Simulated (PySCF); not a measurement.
Identify the compound

Molecular formula: C$_{7}$H$_{10}$. Simulated spectra:

$^{1}$H NMR (400 MHz, computed): δ 5.99 (m, 1H), 5.99 (m, 1H), 5.75 (t of sext of d, J = 4.1, 2.0, 1.1 Hz, 1H), 2.90 (m, 2H), 2.68 (m, 2H), 1.75 (sext, J = 1.7 Hz, 3H).

$^{13}$C{$^{1}$H} NMR (computed): δ 137.7 (C), 131.2 (CH), 131.2 (CH), 125.9 (CH), 34.5 (CH2), 31.8 (CH2), 27.1 (CH3).

PySCF calculation with geometry from GFN2-xTB, σ from GIAO-PBE0/pcSseg-1 and spin–spin couplings from B3LYP/pcJ-1 (without the spin–dipole term); no solvent model, no relativistic terms, one averaged value for each set of equivalent atoms, single conformer.

Shifts are taken against calculated references (same method and geometry level): TMS for $^{1}$H, $^{13}$C.

Task: Which of these isomers gave the spectra?
A. C=C1CC/C1=C/C
B. CCC1=CC=CC1
C. C=C/C=C\CC=C
D. C=C/C=C/C(=C)C
E. CC1=CCC=CC1

Result: E. 

1. Rings plus π bonds: 3 (1 ring in the answer).
2. 7 carbon signals for 7 carbons: no two carbons are equivalent.
3. Carbon types of the structure: 1 × C, 3 × CH, 2 × CH2, 1 × CH3, which accounts for all hydrogens.
4. δC 137.7: fully substituted alkene carbon; as expected for a trigonal carbon in a double bond.
5. δC 131.2, 131.2, 125.9: alkene CH; an sp2 carbon of a C=C bond.
6. δC 34.5, 31.8: allylic sp3 CH2; saturated and bonded to C and H only.
7. δH 5.99, 5.99, 5.75: hydrogen on an alkene CH; a vinylic proton, deshielded by the sp2 carbon and the C=C anisotropy.
8. δH 2.90, 2.68: hydrogen on an allylic sp3 CH2; allylic position.

The others: C=C/C=C/C(=C)C would give 8 signals for carbon-bound and other non-exchanging H, not 6; CCC1=CC=CC1 has carbons computed at 161.0, 139.9, 139.2, 134.3, 44.8, 29.7, 19.1; C=C/C=C\CC=C would give 9 signals for carbon-bound and other non-exchanging H, not 6; C=C1CC/C1=C/C has carbons computed at 155.4, 144.5, 130.7, 113.8, 28.2, 27.8, 18.2, with a different DEPT pattern.

Multiplet labels drop couplings under 1 Hz and merge nearly equal ones. Unscaled 3J(H,H) at this level run about 10 % above measured values. Shifts are as computed. Against solution values, carbons near 30 ppm lie about +3 ppm off and those near 130 ppm about +5 ppm. Of 1211 compounds with measured shifts, 218 miss one by over three times the rms of a fit or turn the order of signals round; such compounds aren't used in these exercises.

Wall times with 17 atoms in the input: PBE0/pcSseg-1 NMR shielding (5 runs), 16 to 22 s each; B3LYP/pcJ-1 indirect spin-spin coupling, 94 s. They ran on one thread of Arm Neoverse V2 (where recorded). This isn't a like-for-like benchmark. Some hosts were shared with other jobs, which can slow a run.
